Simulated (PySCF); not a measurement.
A species of formula C8H14O has this rotational fingerprint, computed with PySCF, PBE0-D3(BJ)/def2-SVP geometry optimisation, gas phase:

- Rotational constants: A = 2388, B = 933.7, C = 788.7 MHz
- Dipole components: |μa| = 2.17 D, |μb| = 1.06 D, |μc| = 0.66 D
- Inertial defect: -112.16 u·Å²
- κ: -0.82

Task: Which structure is it? (One computed conformer of each.)
A. `[CH2:1]=[CH:2]/[CH:3]=[C:4](/[CH3:5])[O:6][CH:7]([CH3:8])[CH3:9]` with C1–C2–C3–C4 179°, C3–C4–O6–C7 142°, C4–O6–C7–C8 169°
B. `[CH2:1]=[C:2]([CH2:3][CH3:4])[C:5](=[CH2:6])[CH2:7][O:8][CH3:9]` with C1–C2–C3–C4 100°, C1–C2–C5–C6 178°, C2–C5–C7–O8 172°, C5–C7–O8–C9 -85°
C. `[CH3:1][CH2:2][C@:3]12[CH2:4][CH2:5][C@H:6]([CH2:7][CH2:8]1)[O:9]2` with C1–C2–C3–C4 65°

Result: A. It is C=C/C=C(/C)OC(C)C, an asymmetric top, point group C1. The candidates at the same level (rigid rotor, commonest isotopes):

```csv
SMILES,A (MHz),B (MHz),C (MHz),μa (D),μb (D),μc (D),Δ (u·Å²),point group,rotor
C=C(CC)C(=C)COC,3228,864.8,754.2,0.39,0.40,0.98,-70.91,C1,near-prolate asymmetric top
C=C/C=C(/C)OC(C)C,2388,933.7,788.7,2.17,1.06,0.66,-112.16,C1,asymmetric top
CC[C@]12CC[C@H](CC1)O2,3000,1378,1249,0.05,0.00,1.39,-130.56,Cs,asymmetric top
```

`C=C(CC)C(=C)COC` has A 35 % too high; `CC[C@]12CC[C@H](CC1)O2` has C 58 % too high. No structure here is proved a minimum.

Run times: 3 timed runs behind this (PBE0-D3(BJ)/def2-SVP geometry optimisation; inputs of 23 atoms) needed 1.7 to 3.8 min of wall time each, on one thread (processor not recorded).
